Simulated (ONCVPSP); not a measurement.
## How hard is this samarium ONCV potential?

```
Element                 : samarium (Sm)
Generator               : ONCVPSP 4.0.1
Type                    : optimised norm-conserving Vanderbilt (ONCV)
Functional              : PW91
Relativity              : scalar-relativistic
Frozen core             : [Kr] 4d10 4f6
Valence charge          : 10
Reference configuration : 5s2 5p6 6s1.5 (charge +0.5)
Partial waves           : 5s+6s: rc 2.15 bohr, ncon 4, nbas 7, qcut 4.5 1/bohr, 3 projectors, debl 2.3 Ha; 5p: rc 1.50 bohr, ncon 4, nbas 7, qcut 5.5 1/bohr, 3 projectors, debl 3.9 Ha; d scattering state at 0.42 Ha: rc 2.10 bohr, ncon 4, nbas 8, qcut 4.1 1/bohr, 2 projectors, debl 3.1 Ha
Local potential         : polynomial inside 1.00 bohr (lpopt 5, dvloc0 0 Ha)
Core correction         : Teter function, fcfact 2, rcfact 1.75
```

In the d channel the program set the typed energies aside and used 0.050, 3.150 Ha.

For each optimised wave give the share of its norm inside rc, the residual kinetic energy above qcut (Ha) and the cutoffs (Ha) for errors of 10, 1, 0.1 and 0.01 mHa per electron.

```tsv
wave	norm inside rc	residual KE	10 mHa	1 mHa	0.1 mHa	0.01 mHa
5s	0.930	2.9e-04	6.2	8.9	19.3	28.3
6s	0.055	1.9e-04	2.9	8.2	11.7	29.4
s projector 3	0.114	2.8e-03	8.3	11.8	23.8	39.5
5p	0.432	2.8e-03	12.1	25.2	56.5	66.2
p projector 2	0.074	4.9e-03	13.5	27.6	79.4	95.3
p projector 3	0.058	5.4e-02	30.9	98.1	117.5	130.9
d projector 1	0.087	7.4e-05	4.1	6.3	8.2	13.8
d projector 2	0.150	4.9e-03	8.0	9.2	13.6	41.5
```

The occupied waves need 25 Ha and 57 Ha for 1 and 0.1 mHa. Note: ghosts flagged at negative energy: s at -40.7 eV; GHOST(+) flagged for p at 231.9 eV. A true bound ghost makes a file unfit for plane-wave use. Tests left out (the all-electron energies of this program are off by 10 to 40 meV for near-neutral 4f atoms).

Cost: the ONCVPSP run behind this took 6.9 s of wall time on one thread (processor not recorded).
